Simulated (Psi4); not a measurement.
**MP2, SCS-MP2 and SOS-MP2 from spin components**

System: H$_{11}$Si$_{6}$, charge +1, singlet, at a GFN2-xTB geometry (a state made from the parent by changing its charge). Level: Psi4 with MP2/def2-SV(P). Sums are taken with unrounded values, so a last digit can differ.

Here is a job for Psi4.
```
memory 2 GB

molecule {
1 1
  Si   -2.04901802    0.20072302    0.80734284
  Si   -0.95959019    2.03505741   -0.20882955
  Si    1.35409127    1.81175111    0.22204563
  Si    2.18719189   -0.30706964   -0.38802803
  Si    0.48168082   -1.77185098   -1.07650736
  Si   -1.10397045   -1.97047757    0.66781326
  H    -3.30465148    0.44636898    1.53445020
  H    -1.66889464    3.27551364    0.12877108
  H    -1.29129004    1.77671989   -1.62266083
  H     1.45942210    1.99539416    1.67885026
  H     2.05151611    2.94815892   -0.38010287
  H     3.24661073   -0.18574498   -1.39049341
  H     2.80793947   -0.90364965    0.80277078
  H     0.88546617   -3.09670735   -1.54444182
  H    -0.28542767   -1.16915230   -2.18511118
  H    -0.45712461   -2.10108139    1.98596342
  H    -2.18896105   -2.95968697    0.65828942
}

set basis def2-sv(p)
set freeze_core true

energy('mp2')
print_variables()
```

It gave an SCF energy of -1739.146719 Eh, a same-spin correlation energy of -0.092133 Eh and an opposite-spin one of -0.383886 Eh.

Question: Work out the MP2, SCS-MP2 (6/5 and 1/3) and SOS-MP2 (1.3 and 0) correlation and total energies.

Answer: MP2: -0.383886 + (-0.092133) = -0.476019 Eh, total -1739.622738 Eh, as the program printed. SCS-MP2: 1.2 × (-0.383886) + (-0.092133)/3 = -0.491375 Eh, total -1739.638094 Eh. SOS-MP2: 1.3 × (-0.383886) = -0.499052 Eh, total -1739.645771 Eh. Opposite spins carry 81 % of the MP2 correlation; same-spin pairs are already kept apart by exchange.
